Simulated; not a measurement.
# Ligand exchange: C2H5BrMg + C3H4F2 → C3H8Mg + C2HBrF2

Species: C2H5BrMg `C[CH2][Mg][Br]`, singlet; C3H4F2 `C/C(F)=C/F`, singlet; C3H8Mg `C[CH2][Mg][CH3]`, singlet; C2HBrF2 `F/C=C(\F)Br`, singlet. The partners trade Br for CH3: Mg–Br and C–CH3 bonds give way to Mg–CH3 and C–Br.

Shapes, held fixed at every level: PBE0-D4/def2-TZVP. Programs: an electronic-structure code. Electronic energies: no zero-point or thermal term.

Question: Estimate ΔE of this reaction.

Answer: The highest level, CCSD(T)/def2-TZVPP, gives ΔE = +278.8 kJ/mol; the levels span +278.8 to +327.6. The column of differences is taken from that level and isn't an error. No measured value is set beside it here. Relativity is left out for Br unless named. Correlated rows may include outer-core shells of Br, Mg, which these sets cover unevenly.

```
               level                    kind  ΔE (kJ/mol)  less CCSD(T)/def2-TZVPP
       HF/def2-TZVPP            Hartree–Fock       +327.6                    +48.8
r2SCAN-D4/def2-TZVPP                meta-GGA       +283.3                     +4.5
  wB97M-V/def2-TZVPP  range-separated hybrid       +282.3                     +3.5
   B2PLYP/def2-TZVPP           double hybrid       +283.2                     +4.4
      MP2/def2-TZVPP     perturbation theory       +280.0                     +1.2
     CCSD/def2-TZVPP   coupled cluster or CI       +286.1                     +7.3
  CCSD(T)/def2-TZVPP   coupled cluster or CI       +278.8                      0.0
```

Time and hardware: 17 timed runs behind this (inputs of 6 to 12 atoms) needed 3.1 s to 4.1 min of wall time each (median 8.5 s), on 2 to 4 threads of Arm Neoverse V2 or Intel Xeon Platinum 8175M (where recorded). For example: r2SCAN-D4/def2-TZVPP single point (4 runs), 3.1 to 11 s each; CCSD(T)/def2-TZVPP single point (4 runs), 82 s to 4.1 min each. This isn't a like-for-like benchmark. Some hosts were shared, so the times are rough. The program was a development build.
